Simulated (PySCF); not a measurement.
Members of one family of related compounds. Level of theory: TDDFT wB97X-D/def2-SVPD, vertical, gas phase, core orbitals frozen in the response in PySCF. Geometries: GFN2-xTB; one conformer of each isolated species. Triplets are in the Tamm–Dancoff approximation. 'Strongest' means the level of largest summed f among the lowest 8 singlets; it needn't be the same kind of state in each.

Question: Rank by computed LUMO energy, highest first.
A. `Fc1csc2cc[nH]c12`
B. `c1(O)csc2cc[nH]c21`
C. `N#Cc1csc2cc[nH]c12`
D. `C#Cc1csc2cc[nH]c12`
E. `O=Cc1csc2cc[nH]c12`
F. `Clc1csc2cc[nH]c12`

Answer: B (1.60 eV), A (1.32 eV), F (1.13 eV), D (0.77 eV), C (0.22 eV), E (-0.13 eV).

```
            SMILES  LUMO (eV)  HOMO (eV)  f (strongest)  T1 (eV)  first f ≥ 0.01 (nm)  S1 (eV)    S1 mainly
  Oc1csc2cc[nH]c12       1.60      -7.44           0.24     3.57                  238     5.21  H→L+1 (58%)
  Fc1csc2cc[nH]c12       1.32      -7.78           0.30     3.57                  235     5.28    H→L (94%)
 Clc1csc2cc[nH]c12       1.13      -7.82           0.25     3.49                  240     5.17    H→L (95%)
C#Cc1csc2cc[nH]c12       0.77      -7.69           0.21     3.21                  256     4.84    H→L (91%)
N#Cc1csc2cc[nH]c12       0.22      -8.21           0.20     3.22                  260     4.76    H→L (90%)
O=Cc1csc2cc[nH]c12      -0.13      -8.01           0.32     2.99                  296     4.10  H-2→L (89%)
```

H and L stand for HOMO and LUMO.

- `Oc1csc2cc[nH]c12`: Löwdin shares by element: HOMO carbon 47% or more, sulfur 14% (atoms not listed hold the other 40%); LUMO carbon 47% or more, sulfur 12% (atoms not listed hold the other 41%).
- `Fc1csc2cc[nH]c12`: Löwdin shares by element: HOMO carbon 62% or more (atoms not listed hold the other 38%); LUMO carbon 49% or more, sulfur 13% (atoms not listed hold the other 38%).
- `Clc1csc2cc[nH]c12`: Löwdin shares by element: HOMO carbon 61% or more (atoms not listed hold the other 39%); LUMO carbon 52% or more, sulfur 15% (atoms not listed hold the other 34%).
- `C#Cc1csc2cc[nH]c12`: Löwdin shares by element: HOMO carbon 57% or more (atoms not listed hold the other 43%); LUMO carbon 52% or more, sulfur 16% (atoms not listed hold the other 32%).
- `N#Cc1csc2cc[nH]c12`: Löwdin shares by element: HOMO carbon 61% or more (atoms not listed hold the other 39%); LUMO carbon 44% or more, sulfur 17%, nitrogen 11% or more (atoms not listed hold the other 28%).
- `O=Cc1csc2cc[nH]c12`: Löwdin shares by element: HOMO carbon 64% or more (atoms not listed hold the other 36%); LUMO carbon 44% or more, oxygen 20%, sulfur 14% (atoms not listed hold the other 22%).

Cost: 6 timed runs behind this (TDDFT wB97X-D/def2-SVPD; inputs of 13 to 15 atoms) needed 50 s to 3 min of wall time each (median 86 s), on one thread of various Arm Neoverse and Intel Xeon processors. The hosts were shared with other jobs, which can slow a run.
